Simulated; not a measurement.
The numbers below are computed, except where a source is named.
The radium ion Ra0.875+, configuration [Rn] 7s1.125 (fractional occupations, a model configuration). Code: a radial shooting solver on a logarithmic mesh with Libxc functionals. Model: Dirac Kohn-Sham, PBE, spin-unpolarised, spherical densities, finite nucleus; Fermi nuclear charge, rms radius 5.7211 fm.

Spin-orbit splittings of the eigenvalues, e(l+1/2) - e(l-1/2), with zeta = 2 splitting/(2l+1) and mean radii in bohr:

| shell | occ. | splitting (eV) | zeta (eV) | <r> j=l-1/2 | <r> j=l+1/2 |
|---|---|---|---|---|---|
| 2p | 6 | 3075 | 2050 | 0.04921 | 0.05890 |
| 3p | 6 | 699.9 | 466.6 | 0.1480 | 0.1655 |
| 3d | 10 | 145.2 | 58.07 | 0.1431 | 0.1484 |
| 4p | 6 | 178.2 | 118.8 | 0.3430 | 0.3786 |
| 4d | 10 | 33.10 | 13.24 | 0.3779 | 0.3888 |
| 4f | 14 | 8.230 | 2.351 | 0.3850 | 0.3907 |
| 5p | 6 | 39.06 | 26.04 | 0.7682 | 0.8494 |
| 5d | 10 | 5.548 | 2.219 | 0.9791 | 1.010 |
| 6p | 6 | 5.662 | 3.774 | 1.911 | 2.162 |

The calculation behind this took 0.22 s on one thread (processor not recorded).
